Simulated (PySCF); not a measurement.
The aim was a calculation of B (SMILES [B+]), charge +1, singlet with SVWN5/cc-pVTZ in PySCF.

PySCF was given this input:
```python
from pyscf import gto, scf, dft

mol = gto.M(
    atom='''
B     0.00000000    0.00000000    0.00000000
''',
    basis='cc-pvtz',
    charge=1,
    verbose=3,
    spin=1,
)

mf = dft.RKS(mol)
mf.xc = 'lda,vwn'
mf.kernel()
mf.analyze()
```

The log (banner, timings and long lists left out):

```
Traceback (most recent call last):
  File "input.py", line 3, in <module>
  File "site-packages/pyscf/gto/mole.py", line 119, in M
  File "site-packages/pyscf/gto/mole.py", line 2604, in build
  File "site-packages/pyscf/gto/mole.py", line 2392, in nelec
RuntimeError: Electron number 4 and spin 1 are not consistent
Note mol.spin = 2S = Nalpha - Nbeta, not 2S+1
```

**Question.** Diagnose this run.

**Answer.** spin was given the multiplicity 2S+1, but PySCF reads 2S. The run stops with an error: `RuntimeError: Electron number 4 and spin 1 are not consistent`. Mend: spin=0.
```diff
     charge=1,
-    spin=1,
 )
```
The mended run converges to -24.03666 Eh.
